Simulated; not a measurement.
The berkelium ion Bk2+, 95 electrons, occupied as [Rn] 5f9. Method: scalar-relativistic Kohn-Sham, PBE, spin-polarised, spherical densities, finite nucleus; open shells are filled with parallel spins first (spin-orbit coupling, left out, can overturn this in heavy ions); Fermi nuclear charge, rms radius 5.82 fm (estimated from 0.836 A^(1/3) + 0.57 fm); computed with a radial shooting solver on a logarithmic mesh with Libxc functionals.

Unscreened Slater integrals over Kohn-Sham orbitals (eV). They are taken over the spin-up orbitals.

\begin{tabular}{lr}
integral & value \\ \hline
F0(5f,5f) & 20.624 \\
F2(5f,5f) & 10.100 \\
F4(5f,5f) & 6.5464 \\
F6(5f,5f) & 4.7893 \\
F0(5f,6p) & 16.558 \\
F2(5f,6p) & 7.3286 \\
G2(5f,6p) & 4.9405 \\
G4(5f,6p) & 3.6116 \\
F0(5f,6s) & 19.213 \\
G3(5f,6s) & 6.0792 \\
F0(6p,6p) & 14.746 \\
F2(6p,6p) & 8.0505 \\
F0(6p,6s) & 16.211 \\
G1(6p,6s) & 9.9343 \\
F0(6s,6s) & 18.452 \\
\end{tabular}

Derived for the open shells (J is the average intra-shell exchange parameter used in DFT+U). 5f: F4/F2 = 0.648, F6/F2 = 0.474, J = (286 F2 + 195 F4 + 250 F6)/6435 = 0.8333 eV.

The run behind this needed 0.34 s on one thread (processor not recorded).
